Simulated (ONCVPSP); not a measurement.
# Scattering properties, ONCV potential for Ti (Z = 22)

ONCVPSP 4.0.1 input, shortened (lines: element, Z, core and valence counts, functional; n l f; lmax; l rc ep ncon nbas qcut; lloc lpopt rc5 dvloc0; l nproj debl; icmod fcfact rcfact), PBEsol, scalar-relativistic:

```
  Ti 22.00    5    2  -116133      upf
    1    0    2.00
    2    0    2.00
    2    1    6.00
    3    0    2.00
    3    1    6.00
    3    2    2.00
    4    0    2.00
    2
    0    2.95    0.00    3    8    2.40
    1    2.95    0.28    4    8    3.20
    2    1.25    0.00    3    7    6.80
    4    1    1.00    1.00
    0    2    3.90
    1    2    2.70
    2    2    4.00
    0    0.00    0.00
```

In the p channel the program set the typed energies aside and used 0.050, 2.750 Ha.

The phase is arctan(r·R′/R) of the radial function R(r), unwrapped; energies in Ha, scanned from -2 to 5 Ha. A pole is an energy at which the radial function vanishes at the test radius. The pseudo phase is shifted by a multiple of π to meet the all-electron one at the reference energy, and phase errors are pseudo minus all-electron; the curves can meet again beyond the range given. Levels narrower than the energy grid can be missing from the lists of poles.

**Question.** For each channel, where are the poles, and over which energies does the pseudopotential scatter like the atom?

**Answer.**

| channel | radius (bohr) | reference energy (Ha) | poles, all-electron | poles, pseudo | unbroken range about the reference energy with phases within 0.05 rad | phase error 1 Ha above the reference energy (rad) |
| --- | --- | --- | --- | --- | --- | --- |
| s | 3.00 | -0.16 | 0.62, 3.78 | 0.52, 1.19, 3.78 | below 0.6 | -0.104 |
| p | 3.00 | 0.05 | -1.41, 1.00, 4.15 | 0.96, 2.21, 4.17 | -1.3 to 1.6 | -0.016 |
| d | 1.27 | -0.16 | 1.79 | 1.79 | the whole range | -0.000 |

Note: no bound ghost flagged; GHOST(+) flagged for s at 32.5 eV, p at 60.1 eV.

Phases in the d channel:

```json
{"E (Ha)": "-1.98", "all-electron": "0.745", "pseudo": "0.744"}
{"E (Ha)": "-1.62", "all-electron": "0.546", "pseudo": "0.544"}
{"E (Ha)": "-1.26", "all-electron": "0.243", "pseudo": "0.241"}
{"E (Ha)": "-0.90", "all-electron": "-0.173", "pseudo": "-0.175"}
{"E (Ha)": "-0.54", "all-electron": "-0.603", "pseudo": "-0.604"}
{"E (Ha)": "-0.18", "all-electron": "-0.930", "pseudo": "-0.930"}
{"E (Ha)": "0.18", "all-electron": "-1.148", "pseudo": "-1.148"}
{"E (Ha)": "0.54", "all-electron": "-1.294", "pseudo": "-1.294"}
{"E (Ha)": "0.90", "all-electron": "-1.399", "pseudo": "-1.399"}
{"E (Ha)": "1.26", "all-electron": "-1.478", "pseudo": "-1.478"}
{"E (Ha)": "1.62", "all-electron": "-1.543", "pseudo": "-1.543"}
{"E (Ha)": "1.98", "all-electron": "-1.599", "pseudo": "-1.599"}
{"E (Ha)": "2.34", "all-electron": "-1.650", "pseudo": "-1.650"}
{"E (Ha)": "2.70", "all-electron": "-1.701", "pseudo": "-1.701"}
{"E (Ha)": "3.06", "all-electron": "-1.753", "pseudo": "-1.753"}
{"E (Ha)": "3.42", "all-electron": "-1.811", "pseudo": "-1.811"}
{"E (Ha)": "3.78", "all-electron": "-1.879", "pseudo": "-1.879"}
{"E (Ha)": "4.14", "all-electron": "-1.965", "pseudo": "-1.965"}
{"E (Ha)": "4.50", "all-electron": "-2.080", "pseudo": "-2.080"}
{"E (Ha)": "4.86", "all-electron": "-2.246", "pseudo": "-2.246"}
```

The ONCVPSP run behind this needed 5.2 s on one thread (processor not recorded).
